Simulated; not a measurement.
Fl, configuration [Rn] 5f14 6d10 7p4 (a chosen configuration; the ground configuration is not known).

Calculated with a radial shooting solver on a logarithmic mesh with Libxc functionals: scalar-relativistic Kohn-Sham, PBE, spin-polarised, spherical densities, point nucleus; open shells are filled with parallel spins first (spin-orbit coupling, left out, can overturn this in heavy ions).

Energy parts (eV):
part                       energy
total                 -1345192.61
kinetic                1856539.05
electron-nucleus      -3655852.38
Hartree                 473420.77
exchange-correlation    -19300.05

Orbitals (lengths in bohr, moments of r in powers of bohr; <r^-3> diverges for s and p1/2):
| orbital | occ. | eigenvalue (eV) | <r^-3> | <r> | <r^4> |
|---|---|---|---|---|---|
| 1s up | 1 | -203921.7 | - | 0.009354 | 5.352e-08 |
| 1s down | 1 | -203921.6 | - | 0.009354 | 5.352e-08 |
| 2s up | 1 | -41931.64 | - | 0.03942 | 6.430e-06 |
| 2s down | 1 | -41931.64 | - | 0.03942 | 6.430e-06 |
| 2p up | 3 | -30725.78 | 127200 | 0.04060 | 8.423e-06 |
| 2p down | 3 | -30725.77 | 127200 | 0.04060 | 8.423e-06 |
| 3s up | 1 | -11282.50 | - | 0.1035 | 0.0002318 |
| 3s down | 1 | -11282.49 | - | 0.1035 | 0.0002318 |
| 3p up | 3 | -8309.556 | 33770 | 0.1145 | 0.0003655 |
| 3p down | 3 | -8309.547 | 33770 | 0.1145 | 0.0003655 |
| 3d up | 5 | -6641.891 | 2865 | 0.1060 | 0.0002974 |
| 3d down | 5 | -6641.884 | 2865 | 0.1060 | 0.0002974 |
| 4s up | 1 | -3256.847 | - | 0.2208 | 0.004327 |
| 4s down | 1 | -3256.836 | - | 0.2208 | 0.004327 |
| 4p up | 3 | -2299.403 | 9884 | 0.2511 | 0.007395 |
| 4p down | 3 | -2299.391 | 9884 | 0.2511 | 0.007395 |
| 4d up | 5 | -1665.499 | 792.7 | 0.2595 | 0.009019 |
| 4d down | 5 | -1665.486 | 792.7 | 0.2595 | 0.009019 |
| 4f up | 7 | -1085.994 | 186.0 | 0.2459 | 0.008101 |
| 4f down | 7 | -1085.982 | 186.0 | 0.2459 | 0.008101 |
| 5s up | 1 | -865.5824 | - | 0.4346 | 0.06175 |
| 5s down | 1 | -865.5603 | - | 0.4347 | 0.06174 |
| 5p up | 3 | -546.7042 | 2861 | 0.5084 | 0.1178 |
| 5p down | 3 | -546.6841 | 2861 | 0.5084 | 0.1178 |
| 5d up | 5 | -314.2917 | 204.0 | 0.5720 | 0.1995 |
| 5d down | 5 | -314.2655 | 204.0 | 0.5720 | 0.1995 |
| 5f up | 7 | -102.7759 | 35.80 | 0.6726 | 0.4499 |
| 5f down | 7 | -102.7389 | 35.81 | 0.6726 | 0.4496 |
| 6s up | 1 | -169.4351 | - | 0.8771 | 1.021 |
| 6s down | 1 | -169.3748 | - | 0.8772 | 1.021 |
| 6p up | 3 | -81.8781 | 600.1 | 1.104 | 2.663 |
| 6p down | 3 | -81.8233 | 600.3 | 1.103 | 2.651 |
| 6d up | 5 | -21.1299 | 26.89 | 1.523 | 11.50 |
| 6d down | 5 | -20.8713 | 27.33 | 1.509 | 10.95 |
| 7p up | 3 | -5.2540 | 52.28 | 3.228 | 229.7 |
| 7p down | 1 | -4.1578 | 51.69 | 3.295 | 266.3 |

The highest occupied level is 7p down at -4.158 eV. The density falls to 0.001 e/bohr^3 at r = 5.08 bohr. Summed over all electrons, <r^2> = 100.1 bohr^2, which gives a Langevin (diamagnetic) susceptibility term of -79.3 x 10^-6 cm^3/mol.

The run behind this needed 0.39 s on one thread (processor not recorded).
